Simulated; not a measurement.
Consider the redistribution: `[AlH2][Cl]` + `B[SiH2][AsH]C` → `C[AsH][AlH2]` + `B[SiH2]Cl`.

Gas-phase electronic energies from the program, PBE0-D4/def2-TZVP geometries. CCSD(T)/CBS is the MP2 limit (def2-TZVPP, def2-QZVPP) plus CCSD(T) − MP2 in def2-TZVPP, frozen cores. This one scheme is used for every species. For As outer-core shells are correlated without core-valence functions, which leaves a few kJ/mol of doubt a bond. Scalar relativity is left out up to krypton. One conformer a species, not always the lowest.

```
        species  HF/CBS(def2) energy (Eh)
   `[AlH2][Cl]`                -702.68545
`B[SiH2][AsH]C`               -2590.40865
 `C[AsH][AlH2]`               -2517.55681
    `B[SiH2]Cl`                -775.51840
```

**Question.** Work out ΔE.

**Answer.** ΔE = (-2517.55681) + (-775.51840) − (-702.68545) − (-2590.40865) = 0.01889 Eh = +11.9 kcal/mol. CCSD(T)/CBS gives +13.9 kcal/mol.

Largest T1 diagnostic among the species: 0.012.

In def2-TZVPP, CCSD(T) changes the Hartree–Fock value by +2.2 kcal/mol (the triples alone add +0.4 kcal/mol) and MP2 changes it by +2.5 kcal/mol. The D4 term adds +1.0 kcal/mol with B3LYP and +0.6 kcal/mol with PBE0; it sums over pairs of atoms, weighted by their polarisabilities, and B3LYP, whose exchange is more repulsive, gets the larger term.

B3LYP here is the variant with VWN-RPA as its local correlation; programs differ in this.

Wall-clock times of runs on species here (4 to 12 atoms): PBE0-D4/def2-TZVPP single point (4 runs), 0.5 to 4.7 s each; PBE0-D4/def2-TZVP relaxation (4 runs), 1.8 to 45 s each; MP2/def2-QZVPP single point (3 runs), 7.5 to 37 s each; PBE0-D4/def2-TZVP vibrational analysis (3 runs), 2.9 to 89 s each. They ran on 2 to 4 threads of Arm Neoverse V1 or Arm Neoverse V2 (where recorded). Some hosts were shared, and the program was a development build.
